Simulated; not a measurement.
Reactions of `N#[C][SnH]([F])[F]`.

Computed with an electronic-structure code on PBE0-D4/def2-TZVP structures; ΔE is electronic, products minus reactants. CBS: MP2 limit from def2 TZ/QZ plus the TZ coupled-cluster correction, frozen cores. This one scheme is used for every species, atoms too. Open shells (•) are unrestricted, without spin–orbit coupling. Spin–orbit coupling would lower the free atoms: a little for C, F; strongly for Sn. Elements past krypton have def2 core potentials. Bonds to Sn are less sure, by a few kJ/mol each and by 10 to 20 or more in all where they break to atoms, as the def2 sets lack core-valence functions. Each species was taken in one conformer, which may not be the lowest.

```
                                                         reaction  CCSD(T)/CBS(def2) (eV)
`N#[C][SnH]([F])[F]` + `CCCCSC` → `C[S][SnH]([F])[F]` + `CCCCC#N`                   -1.01
                      `N#[C][SnH]([F])[F]` → `[F][Sn][F]` + `C#N`                   -0.53
                 `N#[C][SnH]([F])[F]` → C• + 2 F• + H• + N• + Sn•                       ?
               `N#[C][SnH]([F])[F]` + H₂ → `[F][SnH2][F]` + `C#N`                   -0.11
```

Fill in the missing values. (Best estimate.)

Computed: `N#[C][SnH]([F])[F]` → C• + 2 F• + H• + N• + Sn•: +23.66 eV.

Largest T1 diagnostic: 0.017, for `[F][Sn][F]`.

Wall times of runs on species here: PBE0-D4/def2-TZVP vibrational analysis (7 runs), 0.15 s to 1.9 min each. They ran on 2 to 4 threads of AMD EPYC 7R13 or Arm Neoverse V1 (where recorded), plus one NVIDIA H100 GPU for 2 of the runs. Some shared hosts and GPUs; development build.
